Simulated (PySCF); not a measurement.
## A run with a changed setting

The sound run of Ce(COT)(OH)2 (singlet) uses PySCF 2.14.0, RKS BP86, Ce lcecp-2-SVP with ECP46, C def2-SVP, H def2-SVP, O def2-SVP; non-relativistic Hamiltonian with scalar-relativistic core potentials where named; density fitting; no spin-orbit coupling, grid (50, 194), threshold 1e-8 and 55 cycles at the relaxed geometry. This run differs:

```python
mol = gto.M(atom='''
Ce    -0.00000     0.00000    -0.56044
C      0.94065     1.60845     1.32751
C     -0.48049     1.80033     1.30482
C     -1.60751     0.93352     1.41530
C     -1.79464    -0.47489     1.43547
C     -0.94065    -1.60845     1.32751
C      0.48049    -1.80033     1.30482
C      1.60751    -0.93352     1.41530
C      1.79464     0.47489     1.43547
H      1.49659     2.55279     1.20659
H     -0.76398     2.85786     1.17447
H     -2.56170     1.48044     1.34044
H     -2.85974    -0.75187     1.37279
H     -1.49659    -2.55279     1.20659
H      0.76398    -2.85786     1.17447
H      2.56170    -1.48044     1.34044
H      2.85974     0.75187     1.37279
O      1.50758    -0.04118    -2.01097
H      1.96529    -0.06272    -2.86667
O     -1.50758     0.04118    -2.01097
H     -1.96529     0.06272    -2.86667''',
    basis={'Ce': 'lcecp-2-SVP', 'C': 'def2-SVP', 'H': 'def2-SVP', 'O': 'def2-SVP'},
    ecp={'Ce': 'lcecp-2-SVP'},
    charge=0, spin=0)
mf = dft.RKS(mol, xc='B88,P86')
mf.grids.atom_grid = (50, 194)  # f atoms: unpruned, at least (60, 302)
mf = mf.density_fit()  # fitting sets: Ce AutoAux, C def2-universal-JKFIT, H def2-universal-JKFIT, O def2-universal-JKFIT
mf.conv_tol = 1e-08; mf.max_cycle = 72
mf.kernel(mf.get_init_guess(key='1e'))
mf.nuc_grad_method().kernel()
```

**Question.** What was changed, and how did it end?

**Answer.** The start was changed to the bare core Hamiltonian. It converged in 28 cycles, 0.000 eV from the sound run, largest force component 0.01 eV/Å. The cycle limit differs too. No harm here: the result survives it.
```
init E= -393.63819646185
cycle= 1 E= -140.428709252801  delta_E=  253  |g|= 25.6  |ddm|=  108
cycle= 2 E= -322.012626914252  delta_E= -182  |g|= 14.4  |ddm|=  109
cycle= 3 E= -277.732371118403  delta_E= 44.3  |g|= 14.1  |ddm|= 43.9
cycle= 4 E= -390.327369683765  delta_E= -113  |g|= 8.66  |ddm|=  112
cycle= 5 E= -266.464253144038  delta_E=  124  |g|=   15  |ddm|=  115
...
cycle= 26 E= -499.747244667363  delta_E= -2.9e-07  |g|= 0.000357  |ddm|= 0.0015
cycle= 27 E= -499.747244697652  delta_E= -3.03e-08  |g|= 0.000103  |ddm|= 0.000432
cycle= 28 E= -499.747244700328  delta_E= -2.68e-09  |g|= 1.6e-05  |ddm|= 0.000126
Extra cycle  E= -499.747244700047  delta_E= 2.8e-10  |g|= 3.61e-05  |ddm|= 7.14e-05
converged SCF energy = -499.747244700047
```

Run from Python with OMP_NUM_THREADS=4; the lines above give its settings.
It took 45 s on 4 threads of Arm Neoverse V1 (shared host).

No frequency check is given that shows the relaxed geometry to be a minimum.
